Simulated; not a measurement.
Computed with an electronic-structure code on PBE0-D4/def2-TZVP structures; ΔE is electronic, products minus reactants. CCSD(T)/CBS adds triple-zeta CCSD(T) − MP2 to the extrapolated MP2 energy (def2 sets, frozen cores). This one scheme is used for every species. DFT in def2-TZVPP. B3LYP here is the variant with VWN-RPA as its local correlation; programs differ in this. HSE06 is defined as in plane-wave codes. Each species was taken in one conformer, which may not be the lowest.

Reaction (ligand exchange at the Si–C bond): `N#C[Si](F)(Cl)Cl` + CH₃OH → `CO[Si](F)(Cl)Cl` + `C#N`

```
             level  ΔE (kcal/mol)  difference from CCSD(T)/CBS
       LDA (SPW92)          -21.4                          1.0
            PBE-D4          -19.4                          3.0
         revPBE-D4          -19.3                          3.1
           BLYP-D4          -21.2                          1.2
            B97M-V          -21.8                          0.6
           PBE0-D4          -20.7                          1.7
          B3LYP-D4          -22.3                          0.1
        r2SCANh-D4          -22.3                          0.1
        r2SCAN0-D4          -22.8                         -0.4
          HSE06-D4          -20.6                          1.8
          BHLYP-D4          -24.0                         -1.6
      CAM-B3LYP-D4          -23.5                         -1.1
           ωB97X-V          -22.6                         -0.2
           ωB97M-V          -22.6                         -0.2
          PBE-QIDH          -21.7                          0.7
               PBE          -18.8                          3.6
            revPBE          -17.7                          4.7
            r2SCAN          -21.8                          0.6
              PBE0          -20.2                          2.2
             B3LYP          -21.4                          1.0
           r2SCANh          -22.1                          0.3
           r2SCAN0          -22.6                         -0.2
             HSE06          -20.2                          2.2
             BHLYP          -23.3                         -0.9
           LC-ωPBE          -21.9                          0.5
RPA@PBE/def2-TZVPP          -21.2                          1.2
       HF/def2-SVP          -23.2                         -0.8
      MP2/def2-SVP          -21.0                          1.4
     CCSD/def2-SVP          -21.4                          1.0
  CCSD(T)/def2-SVP          -20.9                          1.5
     HF/def2-TZVPP          -24.9                         -2.5
    MP2/def2-TZVPP          -21.8                          0.6
   CCSD/def2-TZVPP          -22.6                         -0.2
CCSD(T)/def2-TZVPP          -22.1                          0.3
     HF/def2-QZVPP          -25.1                         -2.7
    MP2/def2-QZVPP          -22.0                          0.4
SCS-MP2/def2-QZVPP          -22.1                          0.3
      HF/CBS(def2)          -25.1                         -2.7
     MP2/CBS(def2)          -22.1                          0.3
    CCSD/CBS(def2)          -22.9                         -0.5
       CCSD(T)/CBS          -22.4                            0
```

Largest T1 diagnostic among the species: 0.014.

From r2SCAN to r2SCAN0 (25 % exact exchange), in def2-TZVPP and without D4, ΔE moves by −0.8 kcal/mol. Leaving LDA and LC-ωPBE aside and taking each functional with its dispersion term where it has one, the values spread over 4.7 kcal/mol, from BHLYP-D4 to revPBE-D4. LDA lies −2.6 kcal/mol from PBE without D4.

CCSD(T)/CBS has its own doubt, a few kJ/mol and more with outer-core shells, so smaller differences from it don't rank the levels.

Wall-clock times of runs on species here (3 to 9 atoms): revPBE-D4/def2-TZVPP single point (4 runs), 0.25 to 1.4 s each; PBE0-D4/def2-TZVPP single point (4 runs), 0.3 to 2.4 s each; B3LYP-D4/def2-TZVPP single point (4 runs), 0.35 to 4.1 s each; B97M-V/def2-TZVPP single point (4 runs), 0.85 to 4.8 s each; PBE0-D4/def2-TZVP relaxation (4 runs), 1.3 to 23 s each; PBE0-D4/def2-TZVP vibrational analysis (4 runs), 3.6 s to 1.7 min each. They ran on 2 to 4 threads (processor not recorded). The program was a development build.
